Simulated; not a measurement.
Values are calculated unless marked as measured or tabulated.
Pa IV, 88 electrons, occupied as [Rn] 5f1 7d1 (not the ground configuration).

Code: a radial shooting solver on a logarithmic mesh with Libxc functionals. Model: scalar-relativistic Kohn-Sham, LDA (Slater exchange, Perdew-Wang correlation), spin-polarised, spherical densities, point nucleus; open shells are filled with parallel spins first (spin-orbit coupling, left out, can overturn this in heavy ions).

Energy parts (eV):
| part | energy |
|---|---|
| total | -739885.29 |
| kinetic | 867101.42 |
| electron-nucleus | -1868019.43 |
| Hartree | 273224.66 |
| exchange-correlation | -12191.95 |

Orbitals (lengths in bohr, moments of r in powers of bohr; r(90%) holds 90 % of the orbital's charge):
\begin{tabular}{lrrrrr}
orbital & occ. & eigenvalue (eV) & r(90%) & <1/r> & <r> \\ \hline
1s up & 1 & -113002.5 & 0.0257 & 120.6 & 0.01387 \\
1s down & 1 & -113002.5 & 0.0257 & 120.6 & 0.01387 \\
2s up & 1 & -21067.59 & 0.0909 & 28.39 & 0.05825 \\
2s down & 1 & -21067.58 & 0.0909 & 28.39 & 0.05825 \\
2p up & 3 & -17569.01 & 0.0886 & 23.81 & 0.05414 \\
2p down & 3 & -17569.01 & 0.0886 & 23.81 & 0.05414 \\
3s up & 1 & -5322.615 & 0.221 & 10.47 & 0.1503 \\
3s down & 1 & -5322.525 & 0.221 & 10.47 & 0.1503 \\
3p up & 3 & -4349.310 & 0.231 & 9.177 & 0.1543 \\
3p down & 3 & -4349.218 & 0.231 & 9.177 & 0.1543 \\
3d up & 5 & -3492.082 & 0.217 & 8.528 & 0.1403 \\
3d down & 5 & -3492.006 & 0.217 & 8.529 & 0.1403 \\
4s up & 1 & -1369.408 & 0.466 & 4.564 & 0.3260 \\
4s down & 1 & -1369.336 & 0.466 & 4.564 & 0.3260 \\
4p up & 3 & -1051.421 & 0.507 & 4.021 & 0.3509 \\
4p down & 3 & -1051.355 & 0.507 & 4.021 & 0.3509 \\
4d up & 5 & -727.2923 & 0.539 & 3.633 & 0.3644 \\
4d down & 5 & -727.2198 & 0.539 & 3.633 & 0.3644 \\
4f up & 7 & -381.7424 & 0.562 & 3.287 & 0.3622 \\
4f down & 7 & -381.6419 & 0.562 & 3.287 & 0.3622 \\
5s up & 1 & -327.1934 & 0.962 & 2.051 & 0.6811 \\
5s down & 1 & -326.8621 & 0.961 & 2.052 & 0.6808 \\
5p up & 3 & -229.2404 & 1.09 & 1.770 & 0.7671 \\
5p down & 3 & -228.8139 & 1.09 & 1.771 & 0.7666 \\
5d up & 5 & -125.2522 & 1.31 & 1.463 & 0.9033 \\
5d down & 5 & -124.7187 & 1.31 & 1.465 & 0.9026 \\
5f up & 1 & -32.6804 & 2.18 & 0.9396 & 1.390 \\
5f down & 0 & -32.0858 & 2.19 & 0.9383 & 1.394 \\
6s up & 1 & -76.1741 & 2.08 & 0.8928 & 1.476 \\
6s down & 1 & -75.5627 & 2.09 & 0.8916 & 1.478 \\
6p up & 3 & -51.3815 & 2.52 & 0.7307 & 1.769 \\
6p down & 3 & -50.8616 & 2.52 & 0.7287 & 1.773 \\
7d up & 1 & -12.6739 & 7.27 & 0.2447 & 5.226 \\
7d down & 0 & -11.9339 & 7.41 & 0.2412 & 5.301 \\
\end{tabular}

The highest occupied level is 7d up at -12.674 eV. The configuration is held as typed, so some empty levels lie below it. Spin moment in Bohr magnetons: 2. The density falls to 0.001 e/bohr^3 at r = 4.74 bohr.

Time and hardware: the run behind this took 0.47 s on one thread (processor not recorded).
